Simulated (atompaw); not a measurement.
# PBE PAW (atompaw) dataset for sulfur, scalar-relativistic all-electron reference.

| Quantity | Value |
| --- | --- |
| Element | S (Z = 16) |
| Generator | atompaw 4.2.0.5 |
| Type | PAW |
| Functional | PBE |
| Relativity | scalar-relativistic |
| Frozen core | [Ne] |
| Valence charge | 6 |
| Reference configuration | 3s1 3p5 |
| Partial waves | 3s (bound): rc 1.25 bohr; 3s channel at 0.05 Ry: rc 2.00 bohr; 3p (bound): rc 2.00 bohr; 3p channel at 1.9 Ry: rc 2.00 bohr |
| Local potential | troulliermartins scheme with l = 2 at 1 Ry, radius 1.65 bohr |
| Core correction | smooth core density matched at 1.70 bohr |
| Augmentation charge | gaussian compensation charge, radius 1.70 bohr; PAW radius 2.00 bohr; waves and projectors: modrrkj vanderbiltortho |

All-electron outer shells of the reference configuration (PBE, scalar-relativistic, ld1.x):

| shell | level (eV) | outermost node (bohr) | outermost maximum (bohr) |
| --- | --- | --- | --- |
| 2s | -213.15 | 0.13 | 0.39 |
| 2p | -157.93 | – | 0.33 |
| 3s | -17.93 | 0.60 | 1.40 |
| 3p | -7.56 | 0.58 | 1.59 |

Question: Does the generator finish with these settings?

Answer: Yes, a potential is produced.

Question: Estimate the cutoffs (Ry, on a coarse ladder) from which the occupation-weighted sum of valence levels, in a spherical-Bessel basis at the reference potential, stays within 10 and 1 mRy of its value at 400 Ry.

Answer: 21 Ry and 40 Ry.

Question: What does a ghost test show?

Answer: No extra level below or beside the all-electron valence levels (s, p, d, f tested).

Question: Is the overlap operator S = 1 + Σ q|β⟩⟨β| positive definite (Bessel basis up to 400 Ry)?

Answer: Barely: its lowest eigenvalue is 0.030 (s channel).

Question: Which valence shell sets the plane-wave cutoff?

Answer: 3s: its level needs 35 Ry to come within 1 mRy, against 15 Ry for 3p.

The atompaw run behind this took 1.9 s of wall time on one thread (processor not recorded).
